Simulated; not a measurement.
Gas-phase electronic energies from the program, PBE0-D4/def2-TZVP geometries. CCSD(T)/CBS is the MP2 limit (def2-TZVPP, def2-QZVPP) plus CCSD(T) − MP2 in def2-TZVPP, frozen cores. This one scheme is used for every species. DFT in def2-TZVPP. B3LYP here is the variant with VWN-RPA as its local correlation; programs differ in this. Each species was taken in one conformer, which may not be the lowest.

Consider the ligand exchange at a B–O bond: `B[O][AlH][BH2]` + `C=C=N` → `BN=C=C` + `[BH2][AlH][OH]`.

| level | ΔE (kcal/mol) |
| --- | --- |
| B3LYP | 2.9 |
| CCSD(T)/def2-TZVPP | 4.7 |

(1) What does CCSD(T)/CBS give? (An estimate is asked.)

Largest T1 diagnostic among the species: 0.017.

Answers

(1) The program gave: +4.2 kcal/mol. The listed levels differ from it by -1.3, 0.5 kcal/mol.

From BLYP to BHLYP (50 % exact exchange), in def2-TZVPP and without D4, ΔE moves by +2.8 kcal/mol. In def2-TZVPP, CCSD(T) changes the Hartree–Fock value by −3.3 kcal/mol (the triples alone add −0.7 kcal/mol) and MP2 changes it by −4.4 kcal/mol. Leaving LDA and LC-ωPBE aside and taking each functional with its dispersion term where it has one, the values, not all of them listed here, spread over 4.4 kcal/mol, from PBE-D4 to ωB97X-V. LDA lies −1.5 kcal/mol from PBE without D4.

CCSD(T)/CBS has its own doubt, a few kJ/mol and more with outer-core shells, so smaller differences from it don't rank the levels.

Wall-clock times of runs on species here (6 to 9 atoms): PBE-D4/def2-TZVPP single point (4 runs), 0.6 to 2.1 s each on 2 to 4 threads; wB97X-V/def2-TZVPP single point (4 runs), 1.6 to 7 s each on 2 to 4 threads; PBE0-D4/def2-TZVP relaxation (4 runs), 7.5 to 16 s each on 2 to 4 threads; CCSD(T)/def2-QZVPP single point, 54 s on 4 threads. They ran on Arm Neoverse V1 or Arm Neoverse V2. The hosts were shared, so the times are rough. The program was a development build.
